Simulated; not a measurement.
Results of a calculation; reference values are marked as such.
All-electron atom: Am62+ in [Ar] 3d10 4s2 4p3. Code: a radial shooting solver on a logarithmic mesh with Libxc functionals. Model: non-relativistic Kohn-Sham, TPSS, spin-polarised, spherical densities, point nucleus; open shells are filled with parallel spins first (spin-orbit coupling, left out, can overturn this in heavy ions); meta-GGA in the generalised Kohn-Sham scheme; relativity is left out, which matters for an element this heavy.

Normalised radial functions P(r) = r R(r), r in bohr:

| r | 3d down | 4s up |
|---|---|---|
| 0.0005973 | 0.0000 | 0.1031 |
| 0.0007593 | 0.0000 | 0.1290 |
| 0.0009576 | 0.0000 | 0.1595 |
| 0.001217 | 0.0001 | 0.1977 |
| 0.001547 | 0.0002 | 0.2433 |
| 0.001967 | 0.0004 | 0.2966 |
| 0.002501 | 0.0008 | 0.3571 |
| 0.003154 | 0.0015 | 0.4209 |
| 0.004009 | 0.0030 | 0.4886 |
| 0.005097 | 0.0059 | 0.5511 |
| 0.006479 | 0.0116 | 0.5969 |
| 0.008171 | 0.0220 | 0.6098 |
| 0.01039 | 0.0422 | 0.5697 |
| 0.01321 | 0.0796 | 0.4513 |
| 0.01679 | 0.1465 | 0.2348 |
| 0.02134 | 0.2621 | -0.0818 |
| 0.02691 | 0.4445 | -0.4500 |
| 0.03421 | 0.7348 | -0.8057 |
| 0.04349 | 1.1491 | -0.9849 |
| 0.05529 | 1.6768 | -0.8158 |
| 0.06973 | 2.2287 | -0.2421 |
| 0.08864 | 2.6989 | 0.6272 |
| 0.1127 | 2.8722 | 1.3172 |
| 0.1433 | 2.6034 | 1.2363 |
| 0.1821 | 1.9334 | 0.1621 |
| 0.2297 | 1.1447 | -1.2910 |
| 0.292 | 0.4893 | -2.1814 |
| 0.3712 | 0.1411 | -1.8897 |
| 0.4718 | 0.0246 | -0.9663 |
| 0.595 | 0.0025 | -0.2975 |
| 0.7564 | 0.0001 | -0.0461 |
| 0.9616 | 0.0000 | -0.0032 |

3d down: eigenvalue -7491.7 eV, 0 radial nodes, <r> = 0.132 bohr, 90 % of the charge inside 0.202 bohr. 4s up: eigenvalue -4198.2 eV, 3 radial nodes at r = 0.0202, 0.0748, 0.187 bohr, <r> = 0.309 bohr, 90 % of the charge inside 0.433 bohr.

Time and hardware: the run behind this took 0.14 s on one thread (processor not recorded).
